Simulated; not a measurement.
Species: Fr. Configuration: [Rn] 6d1 (not the ground configuration).

Calculated with a radial shooting solver on a logarithmic mesh with Libxc functionals: scalar-relativistic Kohn-Sham, PBE, spin-polarised, spherical densities, finite nucleus; open shells are filled with parallel spins first (spin-orbit coupling, left out, can overturn this in heavy ions); Fermi nuclear charge, rms radius 5.6951 fm.

Energy parts (hartree):
part                       energy
total                 -24248.3329
kinetic                27892.2136
electron-nucleus      -60885.7708
Hartree                 9172.9546
exchange-correlation    -427.7303

Orbitals (lengths in bohr, moments of r in powers of bohr; <r^-3> diverges for s and p1/2):
| orbital | occ. | eigenvalue (hartree) | <r^-3> | <1/r> | <r> | <r^4> |
|---|---|---|---|---|---|---|
| 1s up | 1 | -3723.050 | - | 111.3 | 0.01480 | 2.625e-07 |
| 1s down | 1 | -3723.050 | - | 111.3 | 0.01480 | 2.625e-07 |
| 2s up | 1 | -681.1841 | - | 26.21 | 0.06222 | 0.00003691 |
| 2s down | 1 | -681.1840 | - | 26.21 | 0.06222 | 0.00003691 |
| 2p up | 3 | -576.1037 | 37590 | 22.50 | 0.05719 | 0.00003194 |
| 2p down | 3 | -576.1037 | 37590 | 22.50 | 0.05719 | 0.00003194 |
| 3s up | 1 | -168.0521 | - | 9.697 | 0.1605 | 0.001310 |
| 3s down | 1 | -168.0521 | - | 9.697 | 0.1605 | 0.001310 |
| 3p up | 3 | -138.4196 | 8921 | 8.639 | 0.1635 | 0.001506 |
| 3p down | 3 | -138.4196 | 8921 | 8.639 | 0.1635 | 0.001506 |
| 3d up | 5 | -110.4114 | 1039 | 8.065 | 0.1484 | 0.001158 |
| 3d down | 5 | -110.4114 | 1039 | 8.065 | 0.1484 | 0.001158 |
| 4s up | 1 | -40.67138 | - | 4.207 | 0.3502 | 0.02746 |
| 4s down | 1 | -40.67135 | - | 4.207 | 0.3502 | 0.02746 |
| 4p up | 3 | -30.96735 | 2270 | 3.747 | 0.3751 | 0.03737 |
| 4p down | 3 | -30.96732 | 2270 | 3.747 | 0.3751 | 0.03737 |
| 4d up | 5 | -20.43120 | 237.7 | 3.380 | 0.3914 | 0.04835 |
| 4d down | 5 | -20.43116 | 237.7 | 3.380 | 0.3914 | 0.04835 |
| 4f up | 7 | -8.99449 | 51.09 | 3.019 | 0.3971 | 0.06421 |
| 4f down | 7 | -8.99444 | 51.09 | 3.019 | 0.3971 | 0.06421 |
| 5s up | 1 | -8.16114 | - | 1.840 | 0.7501 | 0.5595 |
| 5s down | 1 | -8.16094 | - | 1.840 | 0.7501 | 0.5596 |
| 5p up | 3 | -5.29565 | 484.7 | 1.588 | 0.8475 | 0.9427 |
| 5p down | 3 | -5.29546 | 484.7 | 1.588 | 0.8475 | 0.9428 |
| 5d up | 5 | -2.13738 | 38.29 | 1.272 | 1.034 | 2.341 |
| 5d down | 5 | -2.13729 | 38.29 | 1.272 | 1.034 | 2.340 |
| 6s up | 1 | -1.06335 | - | 0.7363 | 1.765 | 18.03 |
| 6s down | 1 | -1.06182 | - | 0.7376 | 1.762 | 17.85 |
| 6p up | 3 | -0.46957 | 59.97 | 0.5650 | 2.262 | 53.16 |
| 6p down | 3 | -0.46476 | 60.76 | 0.5680 | 2.250 | 51.74 |
| 6d up | 1 | -0.02469 | 0.6163 | 0.1993 | 6.883 | 8121 |

The highest occupied level is 6d up at -0.672 eV. Spin moment in Bohr magnetons: 1. Summed over all electrons, <r^2> = 126.4 bohr^2, which gives a Langevin (diamagnetic) susceptibility term of -100 x 10^-6 cm^3/mol. The electron density at the nucleus is 4.459e+06 e/bohr^3 (large components only). The spin density at the nucleus is -2.705 e/bohr^3 (1s 0.013, 2s -0.047, 3s -0.009, 4s 0.030, 5s -0.045, 6s -2.648). The density falls to 0.001 e/bohr^3 at r = 4.56 bohr.

Timing: the calculation behind this needed 0.32 s on one thread (processor not recorded).
